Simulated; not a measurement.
Valence configurations of Mc (all share [Rn]). All-electron calculation, scalar-relativistic Kohn-Sham, LDA (Slater exchange, Perdew-Wang correlation), spin-polarised, spherical densities, finite nucleus; open shells are filled with parallel spins first (spin-orbit coupling, left out, can overturn this in heavy ions); Fermi nuclear charge, rms radius 6.1 fm (estimated from 0.836 A^(1/3) + 0.57 fm). Program: a radial shooting solver on a logarithmic mesh with Libxc functionals. Energies are relative to 5f14 6d10 7s2 7p3; eigenvalues in eV for spin up.

valence                E (eV)  moment (Bohr magnetons)    e(5f)    e(6d)   e(7p)    e(7s)
5f14 6d10 7s2 7p3       0.000                        3  -111.88  -21.877  -4.912  -18.963
5f14 6d10 7p5          30.796                        1  -116.50  -25.785  -6.112        -
5f14 6d9 7s1 7p5       34.639                        3  -118.93  -27.605  -6.470  -22.770
5f14 6d10 7s1 7p4      14.706                        3  -114.25  -24.057  -5.689  -20.641
5f14 6d10 7s1.5 7p3.5   7.297                        3  -113.08  -22.984  -5.309  -19.818
5f13 6d10 7s2 7p4      113.47                        3  -124.35  -26.708  -5.770  -21.454
5f14 6d9 7s2 7p4       18.981                        3  -116.66  -25.559  -5.763  -21.227
5f14 6d8 7s2 7p5       39.938                        3  -121.39  -29.124  -6.536  -23.345
5f13.5 6d8 7s2 7p5.5   98.859                        3  -127.62  -31.496  -6.908  -24.492
5f13 6d10 7p6          146.79                        1  -128.74  -30.366  -6.805        -

A standard periodic table (an extrapolation for this element) lists [Rn] 5f14 6d10 7s2 7p3 as the ground configuration; this level of theory agrees among the configurations tried. The energies are those of spherical high-spin densities, not of single terms.

Timing: 10 timed runs behind this needed 0.32 to 0.36 s of wall time each (median 0.34 s), on one thread (processor not recorded).
